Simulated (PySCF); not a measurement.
Compound: C3H6BrF.
Numbering: `[CH3:1][C@H:2]([F:3])[CH2:4][Br:5]` (hydrogens: H6, H7, H8 on C1; H9 on C2; H10, H11 on C4)

Jobs on this species (11 atoms, 68 electrons) with PySCF (density fitting). Hardware of each: Arm Neoverse V1, one thread, shared host. Times come from a shared host and carry two figures at best. Peak memory is the resident size of the whole Python process, interpreter and libraries included.

Question: Rank these jobs by wall time, shortest first.
A. PBE/def2-TZVPP, IEF-PCM chloroform; spin–spin couplings from 10 perturbed nuclei, spin–dipole term for 1 of them; 256 basis functions
B. HSE06/ANO-RCC-VDZP; spin–spin couplings from 10 perturbed nuclei, spin–dipole term for 1 of them; 113 basis functions
C. PBE0/pcSseg-1; shieldings, charges and field gradients; 139 basis functions

Answer: C (12 s), A (20 s), B (44 s).

All jobs:

```
                level and settings                                                                          work  basis functions  SCF cycles  wall time  peak memory
                     PBE0/pcSseg-1                                       shieldings, charges and field gradients              139          12       12 s     0.66 GiB
                    PBE0/def2-SVPD             6 singlets by full TDDFT, 2 Tamm–Dancoff triplets, polarisability              172          11       18 s     0.71 GiB
PBE/def2-TZVPP, IEF-PCM chloroform  spin–spin couplings from 10 perturbed nuclei, spin–dipole term for 1 of them              256          12       20 s     0.85 GiB
                HSE06/ANO-RCC-VDZP  spin–spin couplings from 10 perturbed nuclei, spin–dipole term for 1 of them              113          11       44 s     0.75 GiB
```

Question: What do all jobs in the table cost together?

Answer: About 94 s; the longest takes about 47 % of that, and about 3.7 times as long as the shortest.
